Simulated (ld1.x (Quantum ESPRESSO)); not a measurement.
**Ag (Z = 47): PAW pseudisation with PBEsol, fully relativistic reference atom.**

silver, PAW, made with ld1.x (Quantum ESPRESSO) 7.5 (PBEsol, fully relativistic). Core [Ar] 3d10, reference 4s2 4p6 4d9 5s0 5p0 (charge +2). Waves: 4s (bound): rcut 1.15, rcutus 1.55 bohr; 5s (bound, empty): rcut 1.15, rcutus 1.55 bohr; 4p (bound): rcut 1.30, rcutus 1.45 bohr; 5p (bound, empty): rcut 1.30, rcutus 1.45 bohr; 4d (bound): rcut 1.15, rcutus 1.25 bohr; 4d channel at -1.65 Ry: rcut 1.15, rcutus 1.25 bohr; 4f channel at 0.2 Ry: rcut 1.10, rcutus 1.35 bohr; 4f channel at 1.1 Ry: rcut 1.10, rcutus 1.35 bohr. Local part: all-electron potential smoothed inside 1.30 bohr (lloc = -2). Core correction: Bessel-smoothed model core, default radius (core density twice the valence density). Augmentation charge: BG, radius 1.00 bohr.

Open shells are filled in proportion to 2j + 1 (rel_dist='average').

(1) Does the generator finish with these settings?

Results:

(1) No. ld1.x (Quantum ESPRESSO) 7.5 stopped with "new_paw_hamiltonian: negative rho": the spherical valence density built from the smooth waves and the augmentation charge turned negative at some radius.

Run time: the run behind this lasted 0.33 s of wall time on one thread (processor not recorded).
